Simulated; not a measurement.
`N[SiH2]OC=O` and `N[SiH2]O[SiH3]` differ in one atom or group.

PBE0-D4/def2-TZVP geometries, multiplicity 1. Each molecule was computed in one conformer, which needn't be the lowest.

| property | `N[SiH2]OC=O` |
| --- | --- |
| HOMO energy (ωB97M-V/def2-TZVPP) / eV | -10.35 |
| size of the dipole moment (ωB97M-V/def2-TZVPP) / D | 3.14 |
| HOMO energy (PBE0/def2-TZVPP) / eV | -7.94 |
| LUMO energy (ωB97M-V/def2-TZVPP) / eV | 1.97 |
| HOMO energy (PBE/def2-TZVPP) / eV | -6.39 |
| LUMO energy (PBE0/def2-TZVPP) / eV | -0.06 |

Task: Give the same properties after the change, and the shifts. (Estimate.)

Result: Computed: 
```json
{"property": "HOMO energy (ωB97M-V/def2-TZVPP) / eV", "`N[SiH2]O[SiH3]`": "-10.31", "shift": "0.04"}
{"property": "size of the dipole moment (ωB97M-V/def2-TZVPP) / D", "`N[SiH2]O[SiH3]`": "1.21", "shift": "-1.93"}
{"property": "HOMO energy (PBE0/def2-TZVPP) / eV", "`N[SiH2]O[SiH3]`": "-7.88", "shift": "0.06"}
{"property": "LUMO energy (ωB97M-V/def2-TZVPP) / eV", "`N[SiH2]O[SiH3]`": "1.92", "shift": "-0.05"}
{"property": "HOMO energy (PBE/def2-TZVPP) / eV", "`N[SiH2]O[SiH3]`": "-6.42", "shift": "-0.03"}
{"property": "LUMO energy (PBE0/def2-TZVPP) / eV", "`N[SiH2]O[SiH3]`": "0.31", "shift": "0.37"}
```

With PBE0 the HOMO rises by 0.06 eV and the LUMO rises by 0.37 eV, so the gap widens by about 0.31 eV. PBE moves the HOMO by -0.03 eV and ωB97M-V by 0.04 eV. Dipoles are sizes alone; their direction can turn.

Positive LUMOs are unbound, so they and the gaps depend on the basis.

Wall times of runs on species here (10 to 11 atoms): PBE0-D4/def2-TZVPP single point (2 runs), 1.4 to 2 s each; B97M-V/def2-TZVPP single point, 4.7 s; wB97M-V/def2-TZVPP single point (2 runs), 4.1 to 7 s each; PBE0-D4/def2-TZVP relaxation (2 runs), 14 to 15 s each; PBE0-D4/def2-TZVP vibrational analysis, 83 s. They ran on 4 threads of Intel Xeon 6975P-C (where recorded). Some hosts were shared, so the times are rough. The program was a development build.
